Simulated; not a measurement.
Reactions of `[F][Ge]([F])([F])[O][SiH3]`.

Isolated molecules relaxed with PBE0-D4/def2-TZVP; ΔE leaves out vibrations. CCSD(T)/CBS is the MP2 limit (def2-TZVPP, def2-QZVPP) plus CCSD(T) − MP2 in def2-TZVPP, frozen cores. This one scheme is used for every species, atoms too. For atomizations the MP2-based limit and the directly extrapolated one differ by several kJ/mol either way, and by 10 to 25 for some Ge, Se and Sn compounds, so smaller differences from it don't rank the levels. No spin–orbit coupling; open shells (•) take unrestricted orbitals. Spin–orbit coupling would lower the free atoms: a little for F, O, Si; clearly for Ge. def2 core potentials past Kr. For Ge, I, Sn outer-core shells are correlated without core-valence functions, so the limit isn't a true one: a few kJ/mol of doubt a bond, and 10 to 20 or more in all where bonds break to atoms. Scalar relativity is left out up to krypton. Each species was taken in one conformer, which may not be the lowest.

(1) Order these by ΔE at CCSD(T)/CBS, lowest first. (Estimate.)
A. `[F][Ge]([F])([F])[O][SiH3]` → F₂ + `[F][Ge][O][SiH3]`
B. `[F][Ge]([F])([F])[O][SiH3]` + NH₃ → `[NH2][Ge]([F])([F])[F]` + silanol
C. `[F][Ge]([F])([F])[O][SiH3]` + `N=C1OCO1` → `N=C1OC([SiH3])O1` + `[OH][Ge]([F])([F])[F]`
D. `[F][Ge]([F])([F])[O][SiH3]` → 3 F• + Ge• + 3 H• + O• + Si•
E. `[F][Ge]([F])([F])[O][SiH3]` + `[OH][Sn][F]` → `[F][Sn][O][SiH3]` + `[OH][Ge]([F])([F])[F]`
F. `[F][Ge]([F])([F])[O][SiH3]` + H–F → `[F][Ge]([F])([F])[F]` + silanol
G. `[F][Ge]([F])([F])[O][SiH3]` + `CC(F)S` → `CC(F)S[SiH3]` + `[OH][Ge]([F])([F])[F]`
H. `[F][Ge]([F])([F])[O][SiH3]` + `O[SiH](F)I` → `O[Si](F)([SiH3])I` + `[OH][Ge]([F])([F])[F]`

Largest T1 diagnostic: 0.018, for `[OH][Sn][F]`.

Results:

(1) E (-13.3 kJ/mol), F (+7.1 kJ/mol), B (+25.1 kJ/mol), G (+47.8 kJ/mol), H (+99.8 kJ/mol), C (+119.8 kJ/mol), A (+701.2 kJ/mol), D (+3288.5 kJ/mol).

Wall-clock times of runs on species here (2 to 12 atoms): PBE0-D4/def2-TZVPP single point (17 runs), 0.15 to 7 s each on 2 to 4 threads; MP2/def2-QZVPP single point (11 runs), 4.3 to 46 s each on 2 to 4 threads; PBE0-D4/def2-TZVP relaxation (17 runs), 0.76 s to 4.6 min each on 2 to 4 threads; CCSD(T)/def2-TZVPP single point (17 runs), 0.25 s to 7.6 min each on 2 to 4 threads, plus one NVIDIA H100 GPU for one of the runs. They ran on various AMD EPYC, Arm Neoverse and Intel Xeon processors (where recorded). Some hosts and some GPUs were shared, and the program was a development build.
